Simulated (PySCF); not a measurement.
Static polarisabilities and like-pair C6 coefficients by linear response at CAM-B3LYP/def2-SVPD (PySCF, frozen core in the response, non-relativistic, gas phase), PBE0-D3(BJ)/def2-SVP geometries, one conformer each; atomic units unless stated. Spin–orbit coupling is left out although an atom past zinc is present.

```tsv
species	electrons	α
`F[C@]12CC[C@H](CC1)C2`	62	75.7
`C=C(SC)[Se]C`	82	100.2
`CC#[C][GeH2][CH2][GeH3]`	98	110.3
`[H]/N=C\C(=C)C#C`	42	68.5
`C=C[C@H](F)/C=C/CC`	62	90.2
`N#C[C@H]1[C@H]2C[C@@H]12`	42	56.3
```

Task: Estimate each like-pair C6, largest first.

Result: 
| species | C6 | ω̄ = 4·C6/(3α²) (eV) |
| --- | --- | --- |
| `CC#[C][GeH2][CH2][GeH3]` | 4216 | 12.6 |
| `C=C(SC)[Se]C` | 3595 | 13.0 |
| `C=C[C@H](F)/C=C/CC` | 3253 | 14.5 |
| `F[C@]12CC[C@H](CC1)C2` | 2706 | 17.1 |
| `[H]/N=C\C(=C)C#C` | 1678 | 13.0 |
| `N#C[C@H]1[C@H]2C[C@@H]12` | 1381 | 15.8 |

The order is that of α. London's effective excitation energy ω̄ runs from 12.6 to 17.1 eV here.

Time and hardware: 6 timed runs behind this (TDDFT CAM-B3LYP/def2-SVPD; inputs of 11 to 19 atoms) took 28 s to 6.4 min of wall time each (median 1.8 min), on one thread of Arm Neoverse V1 (where recorded). Some hosts were shared with other jobs.
